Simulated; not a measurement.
Results of a calculation; reference values are marked as such.
All-electron atom: Md I in [Rn] 5f13 7s2.

Code: a radial shooting solver on a logarithmic mesh with Libxc functionals. Model: scalar-relativistic Kohn-Sham, r2SCAN, spin-polarised, spherical densities, finite nucleus; open shells are filled with parallel spins first (spin-orbit coupling, left out, can overturn this in heavy ions); meta-GGA in the generalised Kohn-Sham scheme; Fermi nuclear charge, rms radius 5.89 fm (estimated from 0.836 A^(1/3) + 0.57 fm).

Energy parts (hartree):
total: -35612.7090
kinetic: 43759.9160
electron-nucleus: -91897.6723
Hartree: 13086.0611
exchange-correlation: -561.0139

Orbitals (lengths in bohr, moments of r in powers of bohr):
orbital  occ.  eigenvalue (hartree)   <1/r>
1s down     1             -5378.782   146.7
1s up       1             -5378.782   146.7
2s up       1             -1045.101   34.68
2s down     1             -1045.101   34.68
2p up       3             -835.9408   27.27
2p down     3             -835.9407   27.27
3s up       1             -272.0571   12.65
3s down     1             -272.0491   12.66
3p up       3             -215.0509   10.61
3p down     3             -215.0424   10.61
3d up       5             -172.4618   9.710
3d down     5             -172.4552   9.710
4s up       1             -73.18828   5.542
4s down     1             -73.18471   5.541
4p up       3             -54.59509   4.747
4p down     3             -54.59305   4.747
4d up       5             -38.28192   4.276
4d down     5             -38.27918   4.276
4f up       7             -21.91781   3.932
4f down     7             -21.91141   3.932
5s up       1             -16.88032   2.555
5s down     1             -16.85988   2.557
5p up       3             -10.94392   2.168
5p down     3             -10.91587   2.169
5d up       5              -5.32491   1.825
5d down     5              -5.29229   1.827
6s up       1              -2.33347   1.080
6s down     1              -2.30967   1.077
6p up       3              -0.97072  0.8185
6p down     3              -0.95639  0.8146
5f up       7              -0.21995   1.251
5f down     6              -0.19099   1.244
7s up       1              -0.15395  0.3227
7s down     1              -0.15254  0.3208

The highest occupied level is 7s down at -4.151 eV. Spin moment in Bohr magnetons: 1. For comparison, the ionisation energy in NIST's Atomic Spectra Database is 6.6 eV (semi-empirical). In exact Kohn-Sham theory the highest level is minus the ionisation energy, but local and semilocal functionals leave it too shallow, through self-interaction and a potential that decays too fast; potentials with the right tail come closer. The density falls to 0.001 e/bohr^3 at r = 5.03 bohr. The electron density at the nucleus is 1.495e+07 e/bohr^3 (large components only). Summed over all electrons, <r^2> = 86.81 bohr^2, which gives a Langevin (diamagnetic) susceptibility term of -68.8 x 10^-6 cm^3/mol. The spin density at the nucleus is 1.38 e/bohr^3 (1s 0.02, 2s -0.53, 3s -9.58, 4s 12.26, 5s -32.00, 6s 27.45, 7s 3.75).

Cost: the run behind this took 0.32 s of wall time on one thread (processor not recorded).
